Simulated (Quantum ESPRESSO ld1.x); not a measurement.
All-electron atom: the cobalt ion Co6+ in [Ar] 3d3.

Method: scalar-relativistic Kohn-Sham, relativistic LDA (MacDonald-Vosko exchange, VWN5 correlation), spin-unpolarised, spherical densities, point nucleus; computed with ld1.x of Quantum ESPRESSO 7.5.

Energy parts (eV):
total: -37516.93
kinetic: 37934.55
electron-nucleus: -87459.70
Hartree: 13426.20
exchange-correlation: -1417.99

Orbitals (lengths in bohr, moments of r in powers of bohr):
| orbital | occ. | eigenvalue (eV) | <1/r> |
|---|---|---|---|
| 1s | 2 | -7674.23 | 26.94 |
| 2s | 2 | -1016.25 | 5.797 |
| 2p | 6 | -889.345 | 5.696 |
| 3s | 2 | -211.778 | 1.916 |
| 3p | 6 | -174.489 | 1.803 |
| 3d | 3 | -114.631 | 1.581 |

The highest occupied level is 3d at -114.63 eV. For comparison, the ionisation energy in NIST's Atomic Spectra Database is 128.9 eV (semi-empirical). In exact Kohn-Sham theory the highest level is minus the ionisation energy, but local and semilocal functionals leave it too shallow, through self-interaction and a potential that decays too fast; potentials with the right tail come closer. Summed over all electrons, <r^2> = 8.092 bohr^2, which gives a Langevin (diamagnetic) susceptibility term of -6.41 x 10^-6 cm^3/mol. The density falls to 0.001 e/bohr^3 at r = 2.16 bohr.

Beside tabulated values, note that spin-unpolarised runs miss the spin-polarisation part of the exchange energy of open shells.

The calculation behind this took 0.8 s on one thread (processor not recorded).
